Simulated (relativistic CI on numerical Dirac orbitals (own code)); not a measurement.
# Rg XVIII: computed level list

Calculated at this level of theory: Dirac-Coulomb-Breit CI, orbitals from a KLI potential per configuration, a model potential for QED, unscaled Slater integrals (own radial code, finite nucleus).

Configuration list (outside the closed core [Xe] 4f14 5d10 6p6): 5f⁸6s², 5f¹⁰, 5f⁹6s, 5f⁷6s²7s, 5f⁹7s, 5f⁶6s²7s², 5f⁸7s². Levels of other configurations are missing.

| No. | Configuration | Term | J | E (eV) | % | Landé g | Lifetime (s) |
| --- | --- | --- | --- | --- | --- | --- | --- |
| 41 | 5f⁸6s² | ⁵H | 6 | 13.4099 | 36 | 1.099 | 4.35e-04 |
| 42 | 5f⁸6s² | ⁵I | 4 | 13.5308 | 25 | 0.997 | 2.09e-04 |
| 43 | 5f⁸6s² | ³F | 3 | 13.7035 | 31 | 1.036 | 5.81e-04 |
| 44 | 5f⁸6s² | ⁵G | 4 | 14.0667 | 18 | 1.079 | 2.88e-04 |
| 45 | 5f⁸6s² | ⁵I | 5 | 14.0799 | 21 | 1.052 | 2.28e-04 |
| 46 | 5f⁸6s² | ⁵H | 6 | 14.2588 | 18 | 1.038 | 5.55e-04 |
| 47 | 5f⁸6s² | ³D | 1 | 14.2591 | 67 | 0.759 | 1.05e-03 |
| 48 | 5f⁸6s² | ⁵H | 3 | 14.6171 | 43 | 0.782 | 3.28e-04 |
| 49 | 5f⁸6s² | ³N | 11 | 14.6963 | 51 | 1.048 | 1.66e-03 |
| 50 | 5f⁸6s² | ³O | 12 | 14.7421 | 68 | 1.054 | 3.66e+01 |
| 51 | 5f⁸6s² | ³M | 8 | 14.8390 | 27 | 1.051 | 3.47e-04 |
| 52 | 5f⁸6s² | ⁵G | 6 | 14.8674 | 19 | 1.074 | 3.11e-04 |
| 53 | 5f⁸6s² | ⁵K | 9 | 14.8955 | 39 | 1.061 | 3.49e-04 |
| 54 | 5f⁸6s² | ⁵G | 2 | 15.0767 | 28 | 0.994 | 2.39e-04 |
| 55 | 5f⁸6s² | ⁵I | 7 | 15.1508 | 35 | 1.078 | 4.59e-04 |
| 56 | 5f⁸6s² | ⁵G | 3 | 15.1755 | 26 | 1.066 | 3.24e-04 |
| 57 | 5f⁸6s² | ⁵P | 1 | 15.2301 | 36 | 1.494 | 2.67e-04 |
| 58 | 5f⁸6s² | ⁵I | 5 | 15.3390 | 31 | 1.012 | 3.11e-04 |
| 59 | 5f⁸6s² | ³G | 4 | 15.3399 | 22 | 1.143 | 4.54e-04 |
| 60 | 5f⁸6s² | ³F | 2 | 15.3989 | 36 | 0.841 | 1.57e-03 |
| 61 | 5f⁸6s² | ³H | 4 | 15.5805 | 26 | 1.005 | 4.37e-04 |
| 62 | 5f⁸6s² | ³M | 10 | 15.8454 | 70 | 1.071 | 2.16e-03 |
| 63 | 5f⁸6s² | ⁵H | 4 | 15.9568 | 29 | 1.060 | 2.63e-04 |
| 64 | 5f⁸6s² | ³H | 5 | 16.0010 | 31 | 1.009 | 7.75e-04 |
| 65 | 5f⁸6s² | ⁵H | 7 | 16.0319 | 31 | 1.121 | 4.38e-04 |
| 66 | 5f⁸6s² | ⁵F | 2 | 16.0396 | 23 | 1.312 | 3.04e-04 |
| 67 | 5f⁸6s² | ³G | 3 | 16.0493 | 20 | 1.114 | 6.41e-04 |
| 68 | 5f⁸6s² | ³P | 1 | 16.1937 | 33 | 1.236 | 2.71e-04 |
| 69 | 5f⁸6s² | ³H | 6 | 16.3646 | 17 | 1.031 | 3.80e-04 |
| 70 | 5f⁸6s² | ³K | 8 | 16.4317 | 46 | 1.046 | 1.05e-03 |

Energies count from the lowest computed level; lifetimes are radiative, by E1, M1, E2, M2 decay to levels of this space only.

The mean weight of the leading LS term, summed over parents, in these 30 levels is 33 %, and that of the leading jj configuration (from the same eigenvectors) 78 %, so jj coupling describes them better and the LS labels are nominal.

At this charge energies of transitions that change n are usually good to better than 1 %, and those within a shell (Δn = 0) to a few per cent. Terms inside the open d or f shell come out 10 to 20 % too wide with unscaled integrals.

LS names give the leading component of a level, which can be under half, so a name can repeat, a term be missing and a line seem to break the LS rules.

The run behind this took 1.8 s (wall time) on one thread (processor not recorded).
